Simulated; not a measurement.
The numbers below are computed, except where a source is named.
Polarisability of the dubnium ion Db+, [Rn] 5f14 6d2 7s2, at imaginary frequency. Level of theory: non-relativistic Kohn-Sham, LDA (Slater exchange, Perdew-Wang correlation), spin-polarised, spherical densities, point nucleus; open shells are filled with parallel spins first (spin-orbit coupling, left out, can overturn this in heavy ions); relativity is left out, which matters for an element this heavy (a radial shooting solver on a logarithmic mesh with Libxc functionals). Response by self-consistent Sternheimer equations with the Hartree and adiabatic LDA kernel.

w (hartree)  alpha1(iw) (bohr^3)
0.00266                    72.23
0.0143                     71.82
0.0360                     69.61
0.0697                     63.45
0.118                      52.28
0.186                      38.53
0.280                      26.19
0.413                      17.19
0.605                      11.21
0.892                      7.252
1.35                       4.530
2.12                       2.618
3.59                       1.329
6.94                      0.5288
17.5                      0.1228

Static values: alpha1 = 72.24 bohr^3 (10.71 angstrom^3; uncoupled 147.9). C6 = 845.4, triple-dipole C9 = 42300 atomic units. One-pole (London) frequency 4 C6 / (3 alpha1^2) = 0.216 hartree, against 0.385 for minus the highest occupied eigenvalue. The dipole shielding factor is 0.990, as the force sum rule N/Z = 0.990 demands.

Timing: the calculation behind this took 2.7 s of wall time on one thread (processor not recorded).
